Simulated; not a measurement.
Program: an electronic-structure code. Geometries: PBE0-D4/def2-TZVP. ΔE: electronic, gas phase. CBS: MP2 limit from def2 TZ/QZ plus the TZ coupled-cluster correction, frozen cores. DFT in def2-TZVPP. Elements past krypton have def2 core potentials. For Sb outer-core shells are correlated without core-valence functions, which leaves a few kJ/mol of doubt a bond. One conformer a species, not always the lowest.

Consider the formal exchange of groups at a C–Sb bond: `C[CH2][SbH][OH]` + `Cl[SiH2]Cl` → `CC[SiH](Cl)Cl` + `[OH][SbH2]`.

```json
{"level": "ωB97X-V", "ΔE (eV)": "-0.29"}
{"level": "ωB97M-V", "ΔE (eV)": "-0.30"}
{"level": "PBE", "ΔE (eV)": "-0.26"}
{"level": "MP2/def2-TZVPP", "ΔE (eV)": "-0.20"}
{"level": "CCSD(T)/def2-TZVPP", "ΔE (eV)": "-0.23"}
{"level": "MP2/def2-QZVPP", "ΔE (eV)": "-0.18"}
{"level": "SCS-MP2/def2-QZVPP", "ΔE (eV)": "-0.18"}
{"level": "MP2/CBS(def2)", "ΔE (eV)": "-0.17"}
```

Task: What does CCSD(T)/CBS give? (An estimate is asked.)

Result: the program gave: -0.20 eV. The listed levels differ from it by -0.09, -0.10, -0.06, 0.00, -0.03, 0.02, 0.02, 0.03 eV.

Largest T1 diagnostic among the species: 0.014.

In def2-TZVPP, CCSD(T) changes the Hartree–Fock value by +0.03 eV (the triples alone add +0.01 eV) and MP2 changes it by +0.07 eV.

CCSD(T)/CBS has its own doubt, a few kJ/mol and more with outer-core shells, so smaller differences from it don't rank the levels.

Wall times of runs on species here (5 to 11 atoms): PBE0-D4/def2-TZVPP single point (4 runs), 1.1 to 13 s each on 2 to 4 threads; PBE0-D4/def2-TZVP vibrational analysis (2 runs), 25 to 27 s each on 2 threads. The processor was Arm Neoverse V1 (where recorded). Some hosts were shared with other jobs. The program was a development build.
